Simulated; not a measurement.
Values are calculated unless marked as measured or tabulated.
A nucleus of charge 101.1 with 100 electrons, configuration [Rn] 5f13 7s1. Code: a radial shooting solver on a logarithmic mesh with Libxc functionals. Model: scalar-relativistic Kohn-Sham, PBEsol, spin-polarised, spherical densities, finite nucleus; open shells are filled with parallel spins first (spin-orbit coupling, left out, can overturn this in heavy ions); Fermi nuclear charge, rms radius 5.89 fm (estimated from 0.836 A^(1/3) + 0.57 fm).

Normalised radial functions P(r) = r R(r), r in bohr:

```
   r/bohr * 6p up (the largest magnitude, 0.874, reaches the edge; | marks zero)
0.0005844                             *
0.0007984                             *
 0.001099                             *
 0.001514                             *
 0.002069                             *
 0.002849                             *
 0.003923                             |*
 0.005359                             |*
 0.007381                             | *
  0.01008                             |  *
  0.01389                             |   *
  0.01912                             |    *
  0.02612                             |    *
  0.03598                             |   *
  0.04915                             |*
  0.06768                         *   |
  0.09321                      *      |
   0.1273                         *   |
   0.1754                             |    *
   0.2415                             |         *
   0.3299                             |*
   0.4543                *            |
   0.6207                  *          |
   0.8548                             |         *
    1.177                             |                          *
    1.608                             |                          *
    2.215                             |               *
     3.05                             |     *
    4.167                             |*
    5.738                             *
    7.839                             *
     10.8                             *
```

6p up: eigenvalue -33.765 eV, 4 radial nodes at r = 0.0524, 0.148, 0.337, 0.746 bohr, <r> = 1.58 bohr, 90 % of the charge inside 2.30 bohr.

Run time: the calculation behind this took 0.29 s of wall time on one thread (processor not recorded).
